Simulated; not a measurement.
Coupled-cluster diagnostics for [closo-2,10-CNB8]+ (CH10B8N⁺).

Geometry of the singlet (r2SCAN-D4/def2-SVP):

```xyz
20

B    -1.058    1.051   -0.350
C     1.298    0.268   -0.150
B     0.138    0.204   -1.476
B    -1.168   -0.718   -0.681
B    -1.101   -0.070    1.061
B     0.617   -1.235   -0.594
B     0.528    1.647   -0.632
B     0.687   -0.564    1.212
N    -0.444   -1.433    0.550
B     0.232    1.114    0.972
H    -2.004    1.747   -0.572
H     2.390    0.318   -0.211
H     0.413    0.196   -2.639
H    -2.054   -1.315   -1.205
H    -1.934   -0.159    1.907
H     1.219   -2.177   -1.000
H     1.032    2.650   -1.024
H     1.338   -1.028    2.092
H    -0.715   -2.355    0.903
H     0.586    1.859    1.837
```

Correlated methods freeze 10 core orbitals.

Problem. Estimate the CCSD(T) correlation energy, the shares of MP2 and (T), T1 and the reference's ⟨S²⟩ for: charge 1, singlet, own geometry in def2-SVP; and the rough time on 6 threads of Intel Xeon on a shared host.

Solution. 
```json
{"state": "charge 1, singlet, own geometry", "basis": "def2-SVP", "correlation (eV)": "-31.908", "MP2 share (%)": "91.0", "(T) share (%)": "4.6", "T1": "0.011", "⟨S²⟩ (pure)": "0.00 (0.00)", "wall time": "86 s"}
```
Customary marks for T1 are 0.02 (closed shells), 0.045 (open shells) and about 0.05 (3d metals). T1 stays under 0.02 throughout.
